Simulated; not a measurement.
Reactions of CH6BN, SMILES `CBN`.

Isolated molecules relaxed with PBE0-D4/def2-TZVP; ΔE leaves out vibrations. CCSD(T)/CBS adds triple-zeta CCSD(T) − MP2 to the extrapolated MP2 energy (def2 sets, frozen cores). This one scheme is used for every species. For Se outer-core shells are correlated without core-valence functions, which leaves a few kJ/mol of doubt a bond. Scalar relativity is left out up to krypton. One conformer a species, not always the lowest. Close contacts that the SMILES don't draw, and that count in the energies: Se···B 2.35 Å in `CBC[SeH]`.

(1) Order these by ΔE at CCSD(T)/CBS, lowest first. (An estimate is asked.)
A. `CBN` + `C[SeH]` → `CBC[SeH]` + NH₃
B. `CBN` + `CNC` → `CN(C)BN` + CH₄
C. `CBN` + `NC=O` → `NBNC=O` + CH₄
D. `CBN` + `CCC` → `CC(C)BN` + CH₄
E. `CBN` + H₂O → `NBO` + CH₄
F. `CBN` + `O[SiH3]` → `NB[SiH2]O` + CH₄

Largest T1 diagnostic: 0.016, for `NC=O`.

## Answers

(1) E (-115.9 kJ/mol), B (-102.6 kJ/mol), C (-82.9 kJ/mol), D (+4.1 kJ/mol), F (+20.1 kJ/mol), A (+105.2 kJ/mol).

Wall-clock times of runs on species here: PBE0-D4/def2-TZVP vibrational analysis (15 runs), 0.8 s to 4.6 min each. They ran on 2 to 4 threads of various AMD EPYC and Arm Neoverse processors (where recorded). Some shared hosts; development build.
